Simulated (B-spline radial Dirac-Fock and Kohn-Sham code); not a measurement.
X-ray scattering factor of Cs

System: the free cesium atom, configuration 1s2 2s2 2p6 3s2 3p6 3d10 4s2 4p6 4d10 5s2 5p6 6p1 (an excited configuration).

Calculated with a B-spline atomic structure program, using relativistic Hartree-Fock (Dirac-Fock) wave functions, averaged over the configuration. f₀ is the Fourier transform of the spherical electron density, S the Waller-Hartree incoherent function, and s = sin θ/λ. The electron scattering factor follows from the Mott-Bethe formula f_e = 0.023934 Å⁻¹·(Z − f₀)/s².

```
s (Å⁻¹)      f₀       S  f_e (Å)
      0  55.000   0.000        –
   0.05  53.288   1.933   16.389
    0.1  50.580   4.283   10.578
   0.15  47.343   6.948    8.145
    0.2  43.904   9.526    6.639
   0.25  40.706  11.944    5.474
    0.3  37.893  14.132    4.549
   0.35  35.433  16.035    3.823
    0.4  33.239  17.680    3.255
   0.45  31.237  19.149    2.809
    0.5  29.384  20.515    2.452
    0.6  26.073  23.092    1.923
    0.7  23.302  25.519    1.548
    0.8  21.071  27.783    1.269
    0.9  19.309  29.854    1.055
      1  17.900  31.700    0.888
    1.1  16.722  33.315    0.757
    1.2  15.677  34.714    0.654
    1.4  13.761  37.012    0.504
    1.6  11.955  38.872    0.402
    1.8  10.301  40.463    0.330
      2   8.881  41.858    0.276
    2.5   6.501  44.677    0.186
      3   5.332  46.777    0.132
    3.5   4.652  48.376    0.098
      4   4.087  49.617    0.076
      5   3.041  51.340    0.050
      6   2.236  52.376    0.035
```

f₀ starts at the number of electrons, 55, and has fallen to half at s ≈ 0.56 Å⁻¹. The sum of ⟨r²⟩ over the electrons is 128.5 bohr². It fixes the forward electron scattering factor, f_e(0) = (a₀/3)Σ⟨r²⟩ = 22.665 Å.
